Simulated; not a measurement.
Reactions of C2H7FSSi (`C[SiH2]C(F)S`).

Isolated molecules relaxed with PBE0-D4/def2-TZVP; ΔE leaves out vibrations. CCSD(T)/CBS is the MP2 limit (def2-TZVPP, def2-QZVPP) plus CCSD(T) − MP2 in def2-TZVPP, frozen cores. This one scheme is used for every species. Functionals use def2-TZVPP. B3LYP here is the variant with VWN-RPA as its local correlation; programs differ in this. Triplets are unrestricted, without spin–orbit coupling. def2 core potentials past Kr. For Te outer-core shells are correlated without core-valence functions, which leaves a few kJ/mol of doubt a bond. Each species was taken in one conformer, which may not be the lowest.

| reaction | B3LYP-D4 (kJ/mol) |
| --- | --- |
| `C[SiH2]C(F)S` + PH₃ → `C[SiH2]P` + `FCS` | -31 |
| `C[SiH2]C(F)S` + CH₄ → `C[SiH2]C(C)S` + H–F | -29 |
| `C[SiH2]C(F)S` → `CC(F)S` + `[SiH2]` | 245 |
| `C[SiH2]C(F)S` + NH₃ → `C[SiH2]C(N)F` + H₂S | -4 |
| `C[SiH2]C(F)S` + `N=C1O[SiH]1O` → `CO[SiH]1OC1=N` + `FC([SiH3])S` | 91 |
| `C[SiH2]C(F)S` → `C[Si](C)(F)S` | -352 |
| `C[SiH2]C(F)S` + H₂Te → `FC(S)[TeH]` + `C[SiH3]` | 36 |
| `C[SiH2]C(F)S` → `CC(F)S[SiH3]` | -37 |
| `C[SiH2]C(F)S` + H–F → `F[SiH2]C(F)S` + CH₄ | -139 |
| `C[SiH2]C(F)S` → `[CH2]` (triplet) + `FC([SiH3])S` | 473 |

Q: Give the CCSD(T)/CBS values in the same order. (An estimate is asked.)

A: Computed: -32, -49, 247, 0, 98, -364, 33, -39, -132, 481 kJ/mol.

Largest T1 diagnostic: 0.016, for `N=C1O[SiH]1O`.

Wall-clock times of runs on species here: CCSD(T)/def2-TZVPP single point (22 runs), 0.25 s to 4.6 min each. They ran on 2 to 4 threads of various AMD EPYC, Arm Neoverse and Intel Xeon processors (where recorded), plus one NVIDIA H100 GPU for one of the runs. Some shared hosts and GPUs; development build.
